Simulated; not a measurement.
All-electron atom: Pa IV in [Rn] 5f1.5 6f0.5 (fractional occupations, a model configuration). Calculated with a radial shooting solver on a logarithmic mesh with Libxc functionals: scalar-relativistic Kohn-Sham, SCAN, spin-polarised, spherical densities, finite nucleus; open shells are filled with parallel spins first (spin-orbit coupling, left out, can overturn this in heavy ions); meta-GGA in the generalised Kohn-Sham scheme; Fermi nuclear charge, rms radius 5.6995 fm.

Normalised radial functions P(r) = r R(r), r in bohr:

r	6s down
0.0007651	0.0532
0.0008979	0.0591
0.001062	0.0658
0.001246	0.0726
0.001463	0.0798
0.00173	0.0877
0.00203	0.0954
0.002402	0.1034
0.002819	0.1107
0.003334	0.1176
0.003913	0.1229
0.004592	0.1263
0.005432	0.1271
0.006374	0.1243
0.00754	0.1164
0.008849	0.1033
0.01038	0.0837
0.01228	0.0554
0.01441	0.0210
0.01705	-0.0220
0.02001	-0.0675
0.02348	-0.1134
0.02778	-0.1562
0.0326	-0.1839
0.03856	-0.1901
0.04525	-0.1662
0.05353	-0.1052
0.06282	-0.0155
0.07372	0.0923
0.0872	0.1990
0.1023	0.2621
0.1211	0.2538
0.1421	0.1585
0.1667	-0.0097
0.1972	-0.2114
0.2314	-0.3496
0.2738	-0.3600
0.3213	-0.2099
0.38	0.0747
0.446	0.3643
0.5233	0.5389
0.6191	0.4953
0.7265	0.2268
0.8594	-0.1975
1.009	-0.6132
1.184	-0.8995
1.4	-0.9884
1.643	-0.8946
1.944	-0.6774
2.281	-0.4431
2.676	-0.2469
3.166	-0.1084
3.715	-0.0400
4.395	-0.0108
5.158	-0.0024
6.101	-0.0003
7.16	0.0000
8.402	0.0000
9.939	0.0000
11.66	0.0000
13.8	0.0000
16.19	0.0000

6s down: eigenvalue -71.965 eV, 5 radial nodes at r = 0.0157, 0.0643, 0.165, 0.365, 0.798 bohr, <r> = 1.50 bohr, 90 % of the charge inside 2.13 bohr.

Empty levels of this run are not shown, since the potential may be unsettled where no density lies.

Run time: the run behind this took 0.43 s (wall time) on one thread (processor not recorded).
